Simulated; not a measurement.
Q: Species: the curium ion Cm+. Configuration: [Xe] 4f14 5d10 5f7 6p6 7s2 7p2 (not the ground configuration). Method: Dirac Kohn-Sham, HCTH/407, spin-unpolarised, spherical densities, point nucleus; open shells fill j = l - 1/2 first; computed with a radial shooting solver on a logarithmic mesh with Libxc functionals.

Spin-orbit splittings of the eigenvalues, e(l+1/2) - e(l-1/2), with zeta = 2 splitting/(2l+1) and mean radii in bohr:

| shell | occ. | splitting (eV) | zeta (eV) | <r> j=l-1/2 | <r> j=l+1/2 |
|---|---|---|---|---|---|
| 2p | 6 | 4744 | 3162 | 0.04253 | 0.05333 |
| 3p | 6 | 1106 | 737.3 | 0.1292 | 0.1485 |
| 3d | 10 | 218.9 | 87.56 | 0.1277 | 0.1333 |
| 4p | 6 | 295.0 | 196.7 | 0.2959 | 0.3335 |
| 4d | 10 | 53.49 | 21.40 | 0.3283 | 0.3393 |
| 4f | 14 | 14.47 | 4.135 | 0.3244 | 0.3297 |
| 5p | 6 | 73.66 | 49.11 | 0.6342 | 0.7137 |
| 5d | 10 | 11.05 | 4.419 | 0.7864 | 0.8135 |
| 5f | 7 | 1.558 | 0.4452 | 1.126 | 1.151 |
| 6p | 6 | ? | ? | 1.446 | 1.657 |
| 7p | 2 | 1.796 | 1.197 | 3.692 | 4.244 |

Estimate the 6p splitting.

A: 13.42 eV (zeta = 8.945 eV).

Cost: the run behind this took 0.26 s on one thread (processor not recorded).
